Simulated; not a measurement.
Geometry optimisation, DFT PBE-D3(BJ), scalar-relativistic, plane waves, PAW.

Input file:

```yaml
accuracy: low
crystal:
  lattice:
    - [7.53, 0.0, 0.0]
    - [-3.765, 6.521171, 0.0]
    - [0.0, 0.0, 12.0]
  atoms:
    - { symbol: B, position: [0.0, 0.0, 0.0833333] }
    - { symbol: "N", position: [0.2222222, 0.1111111, 0.0833333] }
    - { symbol: B, position: [0.0, 0.3333333, 0.0833333] }
    - { symbol: "N", position: [0.2222222, 0.4444444, 0.0833333] }
    - { symbol: B, position: [0.0, 0.6666667, 0.0833333] }
    - { symbol: "N", position: [0.2222222, 0.7777778, 0.0833333] }
    - { symbol: B, position: [0.3333333, 0.0, 0.0833333] }
    - { symbol: "N", position: [0.5555556, 0.1111111, 0.0833333] }
    - { symbol: B, position: [0.3333333, 0.3333333, 0.0833333] }
    - { symbol: "N", position: [0.5555556, 0.4444444, 0.0833333] }
    - { symbol: B, position: [0.3333333, 0.6666667, 0.0833333] }
    - { symbol: "N", position: [0.5555556, 0.7777778, 0.0833333] }
    - { symbol: B, position: [0.6666667, 0.0, 0.0833333] }
    - { symbol: "N", position: [0.8888889, 0.1111111, 0.0833333] }
    - { symbol: B, position: [0.6666667, 0.3333333, 0.0833333] }
    - { symbol: "N", position: [0.8888889, 0.4444444, 0.0833333] }
    - { symbol: B, position: [0.6666667, 0.6666667, 0.0833333] }
    - { symbol: "N", position: [0.8888889, 0.7777778, 0.0833333] }
    - { symbol: "N", position: [0.8666653, 0.6876605, 0.1925], spin: 1.0 }
    - { symbol: H, position: [0.9343886, 0.810108, 0.2425] }
    - { symbol: H, position: [0.798942, 0.5652129, 0.2425] }
magnetization:
  spin_polarized: true
basis:
  ecutwfc: 420.0
kpoints:
  mp_grid: { grid: [2, 2, 1] }
hamiltonian:
  xc: pbe
  dispersion: d3bj
scf:
  occupations: { method: fermi_dirac, width: 0.05 }
  lower_state_search: "off"
relax:
  f_tol: 0.08
  max_steps: 25
  adjacent_minimum: "off"
```

Run as:

```bash
$ dft run input.yaml --threads 2 --pin off --max-ram 5120MiB --backend cpu --events-out ev --progress --plain --runs-dir out
```

**Question.** Where does it end, and by what steps?

**Answer.** The run converged. The threshold is loose, so the end isn't yet a minimum. Limits of this set-up: slab without dipole correction, low accuracy level. After 8 steps the energy has fallen by 4.872 eV; N19 moved furthest, 0.98 Å. The start is strongly strained (largest force component 8 eV/Å), so its close contacts needn't be bonds. Parted: N18–N19.

| step | energy less start (eV) | largest force component (eV/Å) | accepted |
| --- | --- | --- | --- |
| 0 | 0.0000 | 8.198 | yes |
| 1 | -1.8594 | 6.300 | yes |
| 2 | -3.6612 | 2.117 | yes |
| 3 | -4.3026 | 1.519 | yes |
| 4 | -4.5892 | 1.470 | yes |
| 5 | -4.7901 | 0.606 | yes |
| 6 | -4.8491 | 0.298 | yes |
| 7 | -4.8691 | 0.155 | yes |
| 8 | -4.8715 | 0.067 | yes |

```xyz
21
Lattice="7.5300 0.0000 0.0000 -3.7650 6.5212 0.0000 0.0000 0.0000 12.0000" Properties=species:S:1:pos:R:3
B -0.094 -0.002 0.887
N 1.167 0.706 0.925
B -1.354 2.161 0.897
N -0.088 2.880 0.928
B -2.588 4.323 1.341
N -1.327 5.062 0.973
B 2.430 -0.031 0.890
N 3.679 0.705 0.811
B 1.163 2.157 0.918
N 2.422 2.880 0.926
B -0.098 4.335 0.898
N 1.165 5.052 0.816
B 4.931 -0.018 0.807
N 6.187 0.708 0.815
B 3.692 2.155 0.890
N 4.932 2.861 0.973
B 2.406 4.325 0.888
N 3.660 5.063 0.948
N 4.707 4.459 2.920
H 4.762 5.390 3.338
H 3.942 3.929 3.340
```

Whether the end is a true minimum wasn't checked by a vibrational analysis.

Run time: 72 s on 2 threads of Arm Neoverse V2 (shared host), peak memory 0.98 GiB.
